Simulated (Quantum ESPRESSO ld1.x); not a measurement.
Cf XIX, 80 electrons, occupied as [Hg].

Calculated with ld1.x of Quantum ESPRESSO 7.5: scalar-relativistic Kohn-Sham, revPBE, spin-unpolarised, spherical densities, point nucleus.

Energy parts (eV):
total: -893877.5
kinetic: 1086473.8
electron-nucleus: -2264428.9
Hartree: 298112.5
exchange-correlation: -14034.9

Orbitals (lengths in bohr, moments of r in powers of bohr; r(max) is where P^2 peaks):
| orbital | occ. | eigenvalue (eV) | <1/r> | r(max) |
|---|---|---|---|---|
| 1s | 2 | -136220 | 139.0 | 0.007183 |
| 2s | 2 | -26413.6 | 32.76 | 0.04360 |
| 2p | 6 | -21447.2 | 26.20 | 0.03807 |
| 3s | 2 | -7086.25 | 11.98 | 0.1240 |
| 3p | 6 | -5729.31 | 10.17 | 0.1286 |
| 3d | 10 | -4675.56 | 9.355 | 0.1055 |
| 4s | 2 | -2146.72 | 5.252 | 0.2752 |
| 4p | 6 | -1704.29 | 4.530 | 0.2975 |
| 4d | 10 | -1302.59 | 4.092 | 0.2998 |
| 4f | 14 | -892.401 | 3.760 | 0.2568 |
| 5s | 2 | -767.614 | 2.455 | 0.5592 |
| 5p | 6 | -622.304 | 2.120 | 0.6219 |
| 5d | 10 | -479.024 | 1.843 | 0.6842 |
| 6s | 2 | -364.430 | 1.277 | 1.064 |

The highest occupied level is 6s at -364.43 eV. The density falls to 0.001 e/bohr^3 at r = 2.04 bohr.

Run on one thread of a shared host, so times are rough (Intel(R) Xeon(R) Processor @ 2.60GHz): 0.77 s of CPU time, 0.8 s wall, 33 iterations on 2149 mesh points.
